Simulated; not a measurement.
Consider the ligand exchange at the Si–S bond: `C=CS[Si](O)(O)O` + `O[SiH2]F` → `O[Si](O)(O)O[SiH2]F` + `C=CS`.

Calculated with an electronic-structure code (gas phase, PBE0-D4/def2-TZVP geometries, no zero-point term in ΔE). CBS: MP2 limit from def2 TZ/QZ plus the TZ coupled-cluster correction, frozen cores. This one scheme is used for every species. Functionals use def2-TZVPP. B3LYP here is the variant with VWN-RPA as its local correlation; programs differ in this. One conformer a species, not always the lowest.

```tsv
level	ΔE (kJ/mol)
PBE-D4	-54.1
B2PLYP	-79.2
PBE0	-67.6
B3LYP	-83.0
HF/def2-TZVPP	-107.4
SCS-MP2/def2-TZVPP	-78.4
MP2/CBS(def2)	-67.4
CCSD/CBS(def2)	-80.7
```

Q: What does CCSD(T)/CBS give? (Estimate.)

A: the program gave: -73.7 kJ/mol. The listed levels differ from it by 19.6, -5.5, 6.1, -9.3, -33.7, -4.7, 6.3, -7.0 kJ/mol.

Largest T1 diagnostic among the species: 0.012.

From PBE to PBE0 (25 % exact exchange), in def2-TZVPP and without D4, ΔE moves by −8.2 kJ/mol. The D4 term adds +8.6 kJ/mol with B3LYP and +4.5 kJ/mol with PBE0; it sums over pairs of atoms, weighted by their polarisabilities, and B3LYP, whose exchange is more repulsive, gets the larger term. In def2-TZVPP, CCSD(T) changes the Hartree–Fock value by +31.2 kJ/mol (the triples alone add +7.0 kJ/mol) and MP2 changes it by +37.5 kJ/mol.

CCSD(T)/CBS has its own doubt, a few kJ/mol and more with outer-core shells, so smaller differences from it don't rank the levels.

Wall-clock times of runs on species here (6 to 13 atoms): PBE0-D4/def2-TZVPP single point (4 runs), 0.75 to 20 s each on 2 to 4 threads, plus one NVIDIA H100 GPU for 2 of the runs; PBE0-D4/def2-TZVP vibrational analysis (2 runs), 20 to 38 s each on 2 to 4 threads. They ran on AMD EPYC 7R13 or Intel Xeon Platinum 8488C (where recorded). Some hosts and some GPUs were shared with other jobs. The program was a development build.
